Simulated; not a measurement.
Nudged elastic band run: C3H7BFN

input.yaml

```yaml
crystal:
  periodic: [false, false, false]
  atoms:
    - { symbol: B, position_ang: [-1.250067, -0.838579, -0.073595] }
    - { symbol: C, position_ang: [0.110914, -0.198085, -0.558266] }
    - { symbol: C, position_ang: [1.453496, -0.85116, -0.065169] }
    - { symbol: F, position_ang: [0.205175, 0.15019, -1.922337] }
    - { symbol: C, position_ang: [-0.22304, 1.078643, 0.333713] }
    - { symbol: "N", position_ang: [-1.185439, 1.892491, -0.06492] }
    - { symbol: H, position_ang: [-2.206192, -0.757748, -0.746114] }
    - { symbol: H, position_ang: [-1.309642, -1.314076, 0.996553] }
    - { symbol: H, position_ang: [1.39609, -1.075219, 1.010138] }
    - { symbol: H, position_ang: [2.302956, -0.174006, -0.247376] }
    - { symbol: H, position_ang: [1.631593, -1.789977, -0.611176] }
    - { symbol: H, position_ang: [0.350612, 1.173753, 1.281155] }
    - { symbol: H, position_ang: [-1.255956, 2.669173, 0.682292] }
basis:
  gaussian: { orbitals: STO-3G }
hamiltonian:
  xc: b3lyp
  dispersion: d4
neb:
  order_check: false
  images: 9
  f_tol: 0.05
  max_iterations: 39
  initial_path: idpp
  final_atoms:
    - { symbol: B, position_ang: [-1.26227665, -0.80858514, 0.10104811] }
    - { symbol: C, position_ang: [0.07358107, -0.26010392, -0.5406304] }
    - { symbol: C, position_ang: [1.43644446, -0.88435054, -0.06835129] }
    - { symbol: F, position_ang: [0.07987085, -0.06522049, -1.93776148] }
    - { symbol: C, position_ang: [-0.18441347, 1.11110036, 0.22703235] }
    - { symbol: "N", position_ang: [-1.16877449, 1.88896888, -0.19012602] }
    - { symbol: H, position_ang: [-2.25912872, -0.7796929, -0.51379703] }
    - { symbol: H, position_ang: [-1.25852847, -1.16104639, 1.21937982] }
    - { symbol: H, position_ang: [1.56188223, -1.88290012, -0.51369295] }
    - { symbol: H, position_ang: [1.45124295, -0.98373864, 1.02692254] }
    - { symbol: H, position_ang: [2.28136844, -0.25212703, -0.38412913] }
    - { symbol: H, position_ang: [0.45395445, 1.30090249, 1.11702842] }
    - { symbol: H, position_ang: [-1.18472264, 2.74219343, 0.47197506] }
```

Command:

```bash
$ dft run input.yaml --threads 1 --pin off --max-ram 2048MiB --backend cpu --events-out ev --progress --plain --runs-dir out
```

Output, in part (warnings, iteration lines, the closing report on the highest movable image, with atoms numbered from 0):

```
NEB end point (image 0): max|allowed force component| = 1.230e-2 eV/Å (the criterion of neb.relax_end_points is 1.000e-2)
NEB end point (image 10): max|allowed force component| = 5.129e-3 eV/Å (the criterion of neb.relax_end_points is 1.000e-2)
NEB iter   1: max|band force component| = 8.664e-1 eV/Å  barrier→ = 0.1682 eV  barrier← = 0.1683 eV  Δτ_max = 0.1296 Å  (273 SCF iters)
NEB iter   2: max|band force component| = 2.991e-1 eV/Å  barrier→ = 0.1069 eV  barrier← = 0.1070 eV  CI = image 5  Δτ_max = 0.1514 Å  (243 SCF iters)
NEB iter   3: max|band force component| = 5.226e-1 eV/Å  barrier→ = 0.1609 eV  barrier← = 0.1609 eV  CI = image 5  Δτ_max = 0.0765 Å  (242 SCF iters)
NEB iter   4: max|band force component| = 1.792e-1 eV/Å  barrier→ = 0.0957 eV  barrier← = 0.0958 eV  CI = image 5  Δτ_max = 0.0323 Å  (237 SCF iters)
NEB iter   5: max|band force component| = 6.736e-2 eV/Å  barrier→ = 0.0899 eV  barrier← = 0.0899 eV  CI = image 5  Δτ_max = 0.0065 Å  (203 SCF iters)
NEB iter   6: max|band force component| = 3.708e-2 eV/Å  barrier→ = 0.0897 eV  barrier← = 0.0898 eV  CI = image 5  Δτ_max = 0.0000 Å  (424 SCF iters)
Total energy: -8000.34238819 eV, -294.0071599392 hartree
Atom 0 at    -1.308577    -0.666377     0.292135 Å, force     0.005883     0.005762    -0.006499 eV/Å
Atom 1 at     0.027269    -0.339180    -0.487289 Å, force    -0.016714    -0.011981    -0.026870 eV/Å
Atom 2 at     1.375246    -1.008895    -0.003457 Å, force     0.002817    -0.007888     0.003917 eV/Å
Atom 3 at    -0.048067    -0.354505    -1.897222 Å, force     0.005068    -0.000017     0.013039 eV/Å
Atom 4 at    -0.100671     1.147086     0.066735 Å, force    -0.005817     0.037131     0.004723 eV/Å
Atom 5 at    -1.051630     1.923413    -0.426498 Å, force     0.008473    -0.022470     0.010522 eV/Å
Atom 6 at    -2.332558    -0.650932    -0.276728 Å, force    -0.002383    -0.001062     0.004400 eV/Å
Atom 7 at    -1.267569    -0.843691     1.450520 Å, force     0.000383    -0.000018     0.000063 eV/Å
Atom 8 at     1.183587    -1.859490     0.666307 Å, force    -0.001065     0.000864    -0.000779 eV/Å
Atom 9 at     2.020106    -0.288826     0.522011 Å, force     0.001725    -0.000237     0.001695 eV/Å
Atom 10 at     1.916069    -1.377242    -0.889311 Å, force     0.001879     0.002584     0.001789 eV/Å
Atom 11 at     0.587289     1.421402     0.895894 Å, force     0.006113    -0.009230    -0.001058 eV/Å
Atom 12 at    -0.979994     2.862637     0.101799 Å, force    -0.006363     0.006562    -0.004943 eV/Å
Dipole moment:     0.360109     0.167251     0.401791 e Å
```

It converged. A vibrational analysis at the climbing image gives one clearly imaginary mode, 183i cm⁻¹: a first-order saddle point. Limits of this set-up: minimal basis.

Final band (atoms are numbered from 1 in the order of the input):

| image | path coordinate (Å) | energy (eV) | dihedral F4–C2–C3–H10 (°) |
| --- | --- | --- | --- |
| 0 | 0.00 | 0.000 | 56 |
| 1 | 0.35 | 0.009 | 68 |
| 2 | 0.70 | 0.032 | 80 |
| 3 | 1.05 | 0.060 | 92 |
| 4 | 1.41 | 0.082 | 104 |
| 5 | 1.76 | 0.090 | 116 |
| 6 | 2.11 | 0.081 | 129 |
| 7 | 2.46 | 0.058 | 141 |
| 8 | 2.81 | 0.031 | 153 |
| 9 | 3.15 | 0.009 | 165 |
| 10 | 3.50 | 0.000 | 177 |

Run time: 2.7 min on 1 thread of Arm Neoverse V2 (shared host), peak memory 0.1 GiB.
